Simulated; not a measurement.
Computed with an electronic-structure code on PBE0-D4/def2-TZVP structures; ΔE is electronic, products minus reactants. CCSD(T)/CBS adds triple-zeta CCSD(T) − MP2 to the extrapolated MP2 energy (def2 sets, frozen cores). DFT in def2-TZVPP. Each species was taken in one conformer, which may not be the lowest.

Consider the isomerisation: `CB(F)[CH2][AlH2]` → `C[CH]([AlH2])BF`.

| level | ΔE (kJ/mol) |
| --- | --- |
| PBE-D4 | 70.2 |
| SCS-MP2/def2-QZVPP | 67.9 |

What does CCSD(T)/CBS give? (Estimate.)

The program gave: +70.0 kJ/mol. The listed levels differ from it by 0.2, -2.1 kJ/mol.

Largest T1 diagnostic among the species: 0.012.

In def2-TZVPP, CCSD(T) changes the Hartree–Fock value by −3.9 kJ/mol (the triples alone add −1.1 kJ/mol) and MP2 changes it by −4.0 kJ/mol.

CCSD(T)/CBS has its own doubt, a few kJ/mol and more with outer-core shells, so smaller differences from it don't rank the levels.

Wall-clock times of runs on species here (12 atoms): PBE-D4/def2-TZVPP single point (2 runs), 1.9 to 2.1 s each; PBE0-D4/def2-TZVP vibrational analysis, 2.1 min. They ran on 4 threads of AMD EPYC 7B13 or AMD EPYC 7R13. The hosts were shared with other jobs. The program was a development build.
